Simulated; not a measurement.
Reactions of F$_{2}$GeH$_{2}$ (`[F][GeH2][F]`).

Program: an electronic-structure code. Geometries: PBE0-D4/def2-TZVP. ΔE: electronic, gas phase. CBS: MP2 limit from def2 TZ/QZ plus the TZ coupled-cluster correction, frozen cores. This one scheme is used for every species. Elements past krypton have def2 core potentials. For Br, Ge, Hf, In, Li, Se, Sn outer-core shells are correlated without core-valence functions, which leaves a few kJ/mol of doubt a bond. Scalar relativity is left out up to krypton. One conformer a species, not always the lowest.

(1) Order these by ΔE at CCSD(T)/CBS, lowest first. (Estimate.)
A. `[F][GeH2][F]` + `OB(F)[SiH2][SiH3]` → `[F][GeH2][SiH2][SiH3]` + `OB(F)F`
B. `[F][GeH2][F]` + `[F][Hf]([F])([F])[Br]` → `[F][GeH2][Br]` + `[F][Hf]([F])([F])[F]`
C. `[F][GeH2][F]` + `C=[C](F)[InH2]` → `[F][GeH2][InH2]` + `C=C(F)F`
D. `[F][GeH2][F]` + `C[SeH]` → `C[Se][GeH2][F]` + H–F
E. `[F][GeH2][F]` + H₂O → `[OH][GeH2][F]` + H–F
F. `[F][GeH2][F]` + `C=C[CH2][SnH3]` → `C=C[CH2][GeH]([F])[F]` + `[SnH4]`
G. `[F][GeH2][F]` + `[Li][O]C` → `C[O][GeH]([F])[F]` + `[LiH]`
H. `[F][GeH2][F]` + H₂ → `[F][GeH3]` + H–F

Largest T1 diagnostic: 0.016, for `[F][Hf]([F])([F])[F]`.

Answers

(1) A (-25.5 kcal/mol), B (-7.3 kcal/mol), F (-4.5 kcal/mol), D (-0.6 kcal/mol), E (+6.0 kcal/mol), H (+11.2 kcal/mol), C (+17.0 kcal/mol), G (+23.4 kcal/mol).

Wall-clock times of runs on species here: PBE0-D4/def2-TZVP vibrational analysis (21 runs), 0.15 s to 13 min each. They ran on 2 to 4 threads of various AMD EPYC, Arm Neoverse and Intel Xeon processors (where recorded), plus one NVIDIA H100 GPU for one of the runs. Some shared hosts and GPUs; development build.
